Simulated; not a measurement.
The terbium ion Tb40+, configuration [Ne] 3p6 3d7 4s2 (not the ground configuration).

All-electron calculation, Dirac Kohn-Sham, exchange-only LDA, spin-unpolarised, spherical densities, finite nucleus; open shells fill j = l - 1/2 first; Fermi nuclear charge, rms radius 5.06 fm. Program: a radial shooting solver on a logarithmic mesh with Libxc functionals.

Energy parts (Ry):
total: -20859.8299
kinetic: 22965.7819
electron-nucleus: -47283.0416
Hartree: 3795.4582
exchange: -338.0284

Orbitals (lengths in bohr, moments of r in powers of bohr; r(max) is where P^2 peaks; r(90%) holds 90 % of the orbital's charge):
orbital	occ.	eigenvalue (Ry)	r(90%)	<r^4>	r(max)	small-component weight
1s1/2	2	-3960.067	0.0389	1.065e-06	0.01365	5.87e-02
2s1/2	2	-781.6391	0.141	0.0001637	0.07754	1.31e-02
2p1/2	2	-751.8690	0.124	0.0001005	0.05843	1.32e-02
2p3/2	4	-696.4797	0.134	0.0001326	0.06431	1.22e-02
3s1/2	0	-275.2644	0.335	0.005332	0.2146	4.57e-03
3p1/2	2	-262.9986	0.325	0.004670	0.2013	4.52e-03
3p3/2	4	-250.2672	0.340	0.005635	0.2127	4.26e-03
3d3/2	4	-230.3541	0.308	0.003673	0.1664	4.12e-03
3d5/2	3	-227.4521	0.312	0.003890	0.1696	4.04e-03
4s1/2	2	-136.5695	0.632	0.07032	0.4463	2.12e-03
4p1/2	0	-131.3439	0.631	0.06905	0.4402	2.07e-03
4p3/2	0	-126.9103	0.652	0.07904	0.4575	1.99e-03

The highest occupied level is 4s1/2 at -1858.1 eV. The configuration is held as typed, so some empty levels lie below it. The density falls to 0.001 e/bohr^3 at r = 1.02 bohr. Summed over all electrons, <r^2> = 1.201 bohr^2, which gives a Langevin (diamagnetic) susceptibility term of -0.952 x 10^-6 cm^3/mol. The electron density at the nucleus is 6.7e+05 e/bohr^3.

Run time: the run behind this took 0.06 s of wall time on one thread (processor not recorded).
